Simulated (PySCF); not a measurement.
Broadened absorption spectrum of C7H8O2

Species: C7H8O2.
Cartesian coordinates in Å at the PBE0-D3(BJ)/def2-SVP level; atoms count from 1:
```xyz
17
C7H8O2 angstrom
C     -1.4463    2.4850   -3.5551
C     -0.6115    1.8337   -2.7294
C     -1.0355    1.0473   -1.5924
C     -0.1907    0.3938   -0.7627
C     -0.6138   -0.3886    0.3713
C      0.2445   -1.0271    1.1812
O     -0.2277   -1.7515    2.2401
C      0.6593   -2.3823    3.0320
O      1.8452   -2.3689    2.8975
H     -2.5301    2.4531   -3.4062
H     -1.0754    3.0669   -4.4016
H      0.4691    1.8882   -2.9093
H     -2.1144    0.9867   -1.4039
H      0.8878    0.4558   -0.9528
H     -1.6851   -0.4666    0.5834
H      1.3314   -1.0218    1.0689
H      0.1039   -2.9152    3.8287
```

Level of theory: TDDFT CAM-B3LYP/def2-SVPD, vertical, gas phase, core orbitals frozen in the response (PySCF).

Computed states:

| state | E (eV) | f |
| --- | --- | --- |
| S1 | 4.60 | 1.347 |
| S2 | 5.72 | 0.0014 |
| S3 | 6.00 | 0.019 |
| S4 | 6.19 | 0.0002 |
| S5 | 6.34 | 0.0051 |
| S6 | 6.44 | 0.0008 |

Each state is given a Gaussian of 0.25 eV full width at half maximum, with ε(max) = 2.175×10⁸ f / Δν̃ (Δν̃ the width in cm⁻¹). The cross-section is σ = 3.8235×10⁻²¹ ε cm², given in Mb (10⁻¹⁸ cm²). The width is an assumption, not a result. The curve ends short of the highest state used, and states not computed would add to its high-energy end.

(1) What does the envelope look like, and where are its maxima?

(2) On this curve, what absorbance would a 10⁻⁵ mol/L sample give at 248 nm over a 1 cm path?

## Answers

(1) 
| λ (nm) | σ (Mb) |
| --- | --- |
| 212.4 | 2.76 |
| 214.3 | 1.52 |
| 216.2 | 0.94 |
| 218.1 | 0.66 |
| 219.9 | 0.47 |
| 221.8 | 0.29 |
| 223.7 | 0.15 |
| 225.6 | 0.07 |
| 227.5 | 0.02 |
| 229.3 | 0.01 |
| 231.2 | 0.00 |
| 233.1 | 0.00 |
| 235.0 | 0.00 |
| 236.8 | 0.00 |
| 238.7 | 0.00 |
| 240.6 | 0.00 |
| 242.5 | 0.01 |
| 244.4 | 0.03 |
| 246.2 | 0.14 |
| 248.1 | 0.58 |
| 250.0 | 2.06 |
| 251.9 | 6.28 |
| 253.7 | 15.94 |
| 255.6 | 37.42 |
| 257.5 | 77.35 |
| 259.4 | 141.58 |
| 261.3 | 230.59 |
| 263.1 | 330.10 |
| 265.0 | 434.21 |
| 266.9 | 515.23 |
| 268.8 | 553.87 |
| 270.6 | 543.51 |
| 272.5 | 487.67 |
| 274.4 | 401.04 |
| 276.3 | 303.36 |
| 278.1 | 216.27 |
| 280.0 | 140.40 |
| 281.9 | 84.66 |
| 283.8 | 47.57 |
| 285.7 | 24.98 |
| 287.5 | 12.78 |
| 289.4 | 5.93 |
| 291.3 | 2.59 |
| 293.2 | 1.07 |

Maxima: 269 nm (4.60 eV), ε about 150000, made up of S1 (100%) (ε in L mol⁻¹ cm⁻¹; maxima over ε = 5, shares over 10%). At its high-energy end, 5.84 eV, the curve is still rising (ε about 750, from S2 and S3).

(2) 248 nm is 4.999 eV, where ε is about 140 L mol⁻¹ cm⁻¹, so A = ε c l ≈ 0.0014 (Beer–Lambert, with the gas-phase spectrum and the assumed width).

One conformer stands for the species.

The TDDFT CAM-B3LYP/def2-SVPD run behind this (17 atoms in its input) took 3.3 min on one thread (processor not recorded).
